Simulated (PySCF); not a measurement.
Isomers of C7H9F, mass 112.069 u with the commonest isotopes. The calculation used PBE0-D3(BJ)/def2-SVP geometry optimisation, gas phase (PySCF 2.14.0). One conformer each, none proved a minimum here; rigid rotors.

Question: Order these by rotational constant A, smallest first.
A. `[CH2:1]=[CH:2]/[CH:3]=[C:4](/[F:5])[C:6](=[CH2:7])[CH3:8]` with C1–C2–C3–C4 179°, C3–C4–C6–C7 -179°
B. `[CH2:1]=[C:2]1[CH2:3][C@@H:4]([F:5])/[C:6]1=[CH:7]/[CH3:8]` with C1–C2–C3–C4 -162°, C2–C3–C4–F5 -131°, C3–C4–C6–C7 -158°, C1–C2–C6–C4 161°
C. `[CH3:1][CH2:2][C:3]1=[CH:4][CH2:5][C:6]([F:7])=[CH:8]1` with C1–C2–C3–C4 -114°

Answer: B (2591 MHz), A (3417 MHz), C (4522 MHz).

Question: Order these by rotational constant B, smallest first.
A. `[CH2:1]=[CH:2]/[CH:3]=[C:4](/[F:5])[C:6](=[CH2:7])[CH3:8]` with C1–C2–C3–C4 179°, C3–C4–C6–C7 -179°
B. `[CH2:1]=[C:2]1[CH2:3][C@@H:4]([F:5])/[C:6]1=[CH:7]/[CH3:8]` with C1–C2–C3–C4 -162°, C2–C3–C4–F5 -131°, C3–C4–C6–C7 -158°, C1–C2–C6–C4 161°
C. `[CH3:1][CH2:2][C:3]1=[CH:4][CH2:5][C:6]([F:7])=[CH:8]1` with C1–C2–C3–C4 -114°

Answer: C (1240 MHz), A (1331 MHz), B (1839 MHz).

Question: Order these by out-of-plane moment Σ m c² = (Ia + Ib − Ic)/2, smallest first.
A. `[CH2:1]=[CH:2]/[CH:3]=[C:4](/[F:5])[C:6](=[CH2:7])[CH3:8]` with C1–C2–C3–C4 179°, C3–C4–C6–C7 -179°
B. `[CH2:1]=[C:2]1[CH2:3][C@@H:4]([F:5])/[C:6]1=[CH:7]/[CH3:8]` with C1–C2–C3–C4 -162°, C2–C3–C4–F5 -131°, C3–C4–C6–C7 -158°, C1–C2–C6–C4 161°
C. `[CH3:1][CH2:2][C:3]1=[CH:4][CH2:5][C:6]([F:7])=[CH:8]1` with C1–C2–C3–C4 -114°

Answer: A (1.60 u·Å²), B (10.87 u·Å²), C (16.95 u·Å²).

```
               SMILES  point group  Ia (u·Å²)  Ib (u·Å²)  Ic (u·Å²)      κ  μa (D)  μb (D)  μc (D)
C=C1C[C@@H](F)/C1=C/C           C1     195.06     274.84     448.15  -0.03    1.17    0.65    0.55
    C=C/C=C(/F)C(=C)C           Cs     147.90     379.65     524.34  -0.70    0.23    1.55    0.00
       CCC1=CCC(F)=C1           C1     111.75     407.53     485.38  -0.89    0.87    0.77    0.06
```

Cost: 3 timed runs behind this (PBE0-D3(BJ)/def2-SVP geometry optimisation; inputs of 17 atoms) took 49 s to 3.6 min of wall time each, on one thread of Arm Neoverse V2 or Intel Xeon Platinum 8488C (where recorded). Some hosts were shared with other jobs, which can slow a run.
